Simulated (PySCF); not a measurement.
Predicted microwave data (PBE0/def2-SVPD in PySCF (dipole) on a GFN2-xTB geometry, gas phase) for one isomer of C2H10O2SSi2:

* Rotational constants: A = 7059, B = 443.9, C = 437.0 MHz
* Dipole components: |μa| = 1.60 D, |μb| = 0.05 D, |μc| = 0.63 D
* Inertial defect: -53.63 u·Å²
* κ: -1.00

Task: Which candidate fits, each taken in the one conformer that was computed?
A. `[CH3:1][O:2][SiH2:3][O:4][CH2:5][SiH2:6][SH:7]` with C1–O2–Si3–O4 -179°, O2–Si3–O4–C5 177°, Si3–O4–C5–Si6 80°, O4–C5–Si6–S7 174°, C5–Si6–S7–H -46°
B. `[SiH3:1][O:2][SiH2:3][O:4][CH2:5][CH2:6][SH:7]` with Si1–O2–Si3–O4 10°, O2–Si3–O4–C5 35°, Si3–O4–C5–C6 -126°, O4–C5–C6–S7 -64°, C5–C6–S7–H 49°

Result: A. It is CO[SiH2]OC[SiH2]S, a near-prolate asymmetric top, point group C1. The candidates at the same level (rigid rotor, commonest isotopes):

```csv
SMILES,A (MHz),B (MHz),C (MHz),μa (D),μb (D),μc (D),Δ (u·Å²),point group,rotor
[SiH3]O[SiH2]OCCS,2588,661.6,564.6,1.91,0.85,0.80,-64.04,C1,near-prolate asymmetric top
CO[SiH2]OC[SiH2]S,7059,443.9,437.0,1.60,0.05,0.63,-53.63,C1,near-prolate asymmetric top
```

`[SiH3]O[SiH2]OCCS` has A 63 % too low. No structure here is proved a minimum.

Of two timed runs behind this (TDDFT PBE0/def2-SVPD; inputs of 17 atoms), the shorter took 97 s of wall time and the longer 1.9 min, on one thread of Arm Neoverse N1. The hosts were shared with other jobs, which can slow a run.
